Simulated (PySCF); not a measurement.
Isomers of C4H12NPSi.

All values: CAM-B3LYP/def2-SVPD (PySCF) at GFN2-xTB geometries, gas phase, one conformer each. Core orbitals are frozen in the response; Δα² is half the sum of the squared differences of the principal polarisabilities.

(1) Rank by mean static polarisability, lowest first.
A. `[CH3:1][N:2]([SiH2:3][PH2:4])[CH:5]1[CH2:6][CH2:7]1` with C1–N2–Si3–P4 23°, N2–Si3–P4–H 173° and -95°, C1–N2–C5–C6 63°
B. `[CH2:1]=[CH:2][CH2:3][N:4]([CH3:5])[SiH2:6][PH2:7]` with C1–C2–C3–N4 -121°, C2–C3–N4–C5 -80°, C3–N4–Si6–P7 31°, N4–Si6–P7–H -96° and 171°
C. `[CH3:1][CH:2]([CH3:3])/[CH:4]=[N:5]/[SiH2:6][PH2:7]` with C1–C2–C4–N5 -105°, C4–N5–Si6–P7 -108°, N5–Si6–P7–H 93° and -174°
D. `[CH3:1][CH2:2][CH2:3]/[CH:4]=[N:5]/[SiH2:6][PH2:7]` with C1–C2–C3–C4 66°, C2–C3–C4–N5 -111°, C4–N5–Si6–P7 -97°, N5–Si6–P7–H -61° and -154°

(2) Rank by polarisability anisotropy Δα, lowest first.
A. `[CH2:1]=[CH:2][CH2:3][N:4]([CH3:5])[SiH2:6][PH2:7]` with C1–C2–C3–N4 -121°, C2–C3–N4–C5 -80°, C3–N4–Si6–P7 31°, N4–Si6–P7–H -96° and 171°
B. `[CH3:1][CH:2]([CH3:3])/[CH:4]=[N:5]/[SiH2:6][PH2:7]` with C1–C2–C4–N5 -105°, C4–N5–Si6–P7 -108°, N5–Si6–P7–H 93° and -174°
C. `[CH3:1][CH2:2][CH2:3]/[CH:4]=[N:5]/[SiH2:6][PH2:7]` with C1–C2–C3–C4 66°, C2–C3–C4–N5 -111°, C4–N5–Si6–P7 -97°, N5–Si6–P7–H -61° and -154°

Results:

(1) A (15.76 Å³), B (16.04 Å³), D (16.50 Å³), C (16.75 Å³).

(2) A (4.14 Å³), C (5.37 Å³), B (6.38 Å³).

All values together:

```csv
SMILES,μ (D),HOMO (eV),LUMO (eV),α (Å³),Δα (Å³)
C=CCN(C)[SiH2]P,1.22,-7.76,1.04,16.04,4.14
CN([SiH2]P)C1CC1,1.06,-7.40,1.10,15.76,5.43
CCC/C=N/[SiH2]P,1.66,-8.28,0.31,16.50,5.37
CC(C)/C=N/[SiH2]P,2.20,-8.25,0.40,16.75,6.38
```

Conformers: `[CH2:1]=[CH:2][CH2:3][N:4]([CH3:5])[SiH2:6][PH2:7]` with C1–C2–C3–N4 -121°, C2–C3–N4–C5 -80°, C3–N4–Si6–P7 31°, N4–Si6–P7–H -96° and 171°; `[CH3:1][N:2]([SiH2:3][PH2:4])[CH:5]1[CH2:6][CH2:7]1` with C1–N2–Si3–P4 23°, N2–Si3–P4–H 173° and -95°, C1–N2–C5–C6 63°; `[CH3:1][CH2:2][CH2:3]/[CH:4]=[N:5]/[SiH2:6][PH2:7]` with C1–C2–C3–C4 66°, C2–C3–C4–N5 -111°, C4–N5–Si6–P7 -97°, N5–Si6–P7–H -61° and -154°; `[CH3:1][CH:2]([CH3:3])/[CH:4]=[N:5]/[SiH2:6][PH2:7]` with C1–C2–C4–N5 -105°, C4–N5–Si6–P7 -108°, N5–Si6–P7–H 93° and -174°.

Cost: 4 timed runs behind this (TDDFT CAM-B3LYP/def2-SVPD; inputs of 19 atoms) took 60 s to 1.9 min of wall time each, on one thread of Arm Neoverse N1 or Arm Neoverse V1. The hosts were shared, so the times are rough.
